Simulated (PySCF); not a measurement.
Intended: Cl$_{5}$Nb, charge +1, doublet, at a GFN2-xTB geometry (such geometries of metal compounds can be far from the true shape) (the multiplicity is a formal guess) (core potentials on Nb), DF-SCAN/def2-SV(P) run with PySCF.

Here is a job for PySCF.
```python
from pyscf import gto, scf, dft

mol = gto.Mole()
mol.atom = '''
    Nb    0.027290    0.165920   -0.138711
    Cl    1.978245   -0.186801   -1.051681
    Cl    0.624320   -1.304735    1.845707
    Cl   -1.221951    0.768177   -1.855530
    Cl   -1.470950   -1.626361    0.276668
    Cl    0.024520    1.949559    1.119374
'''
mol.basis = 'def2-sv(p)'
mol.ecp = {'Nb': 'def2-sv(p)'}
mol.charge = 1
mol.verbose = 4
mol.build()

mf = dft.UKS(mol)
mf.xc = 'scan'
mf = mf.density_fit(auxbasis='def2-universal-jkfit')
mf.kernel()
```

The log (banner, timings and long lists left out):

```
Traceback (most recent call last):
  File "input.py", line 16, in <module>
  File "site-packages/pyscf/gto/mole.py", line 2604, in build
  File "site-packages/pyscf/gto/mole.py", line 2392, in nelec
RuntimeError: Electron number 97 and spin 0 are not consistent
Note mol.spin = 2S = Nalpha - Nbeta, not 2S+1
```

### Question
Diagnose this run.

### Answer
spin was left out for an open shell. The program stops before any SCF cycle: `RuntimeError: Electron number 97 and spin 0 are not consistent`. Mend: spin=1.
```diff
 mol.charge = 1
+mol.spin = 1
 mol.build()
```
The mended run converges to -2357.34669 Eh.
